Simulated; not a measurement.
Coupled-cluster diagnostics for the cluster Ti₃C₃ (the lowest singlet isomer of a short search).

Geometry of the singlet (PBE0-D4/def2-SVP):

```csv
atom,x (Å),y (Å),z (Å)
Ti1,-0.157,-1.907,0.386
Ti2,-1.459,0.164,-0.080
Ti3,0.644,1.534,0.428
C4,0.460,-0.373,-0.559
C5,0.472,-0.258,1.033
C6,0.039,0.840,-1.207
```

Correlated methods freeze 18 core orbitals; core or outer-core shells of Ti are correlated, in sets that lack core-valence functions. In CCSD on the charge 1 doublet the largest single amplitude is 0.73, so its Hartree–Fock determinant may place the open shell otherwise than the density functionals do. The geometry of the singlet was relaxed on an unsound state (restricted singlet, unstable towards broken spin symmetry at other levels and untested here). The geometry of the quintet was relaxed on an unsound state (⟨S²⟩ 6.37, where a pure state has 6.00). The structure comes from a short search, and lower isomers may exist.

Geometry of the charge 0 triplet (PBE0-D4/def2-SVP):

```xyz
6

Ti   -1.474    0.444    1.187
Ti   -0.509   -1.387   -0.025
Ti    1.029    0.539   -1.337
C     0.348    0.339    0.619
C    -0.716    0.688   -0.575
C     1.321   -0.624    0.130
```

Geometry of the charge 0 quintet (PBE0-D4/def2-SVP):

```xyz
6

Ti    1.6506    0.5693    0.0387
Ti   -0.5397   -0.3563    1.3697
Ti   -0.8511    0.7062   -1.0356
C     0.4833   -0.9739   -0.4926
C     0.0421    1.3629    0.5961
C    -0.7852   -1.3082   -0.4763
```

(1) Estimate the CCSD(T) correlation energy, the shares of MP2 and (T), T1 and the reference's ⟨S²⟩ for: charge 0, singlet, own geometry in def2-SVP; charge 0, triplet, own geometry in def2-SVP; charge 0, quintet, own geometry in def2-SVP; charge 1, doublet, vertical in def2-SVP; and the rough time on 4 threads of Arm Neoverse V1 on a shared host.

Answers

(1) 
```tsv
state	basis	correlation (eV)	MP2 share (%)	(T) share (%)	T1	⟨S²⟩ (pure)	wall time	remarks
charge 0, singlet, own geometry	def2-SVP	-40.397	91.8	10.2	0.109	0.00 (0.00)	1.9 min	large T1 (0.109), restricted SCF unstable
charge 0, triplet, own geometry	def2-SVP	-36.513	83.8	8.6	0.108	4.59 (2.00)	4.2 min	flagged by the program, large T1 (0.108), spin-contaminated (⟨S²⟩ 4.59)
charge 0, quintet, own geometry	def2-SVP	-34.428	86.0	7.5	0.087	7.65 (6.00)	4.5 min	flagged by the program, large T1 (0.087), spin-contaminated (⟨S²⟩ 7.65)
charge 1, doublet, vertical	def2-SVP	-35.778	81.5	11.4	0.190	3.92 (0.75)	4.9 min	flagged by the program, large T1 (0.190), spin-contaminated (⟨S²⟩ 3.92)
```
Customary marks for T1 are 0.02 (closed shells), 0.045 (open shells) and about 0.05 (3d metals). T1 exceeds 0.02 in 4 of 4 rows and 0.045 in 4; the higher it lies, the less the single-reference result can be trusted.
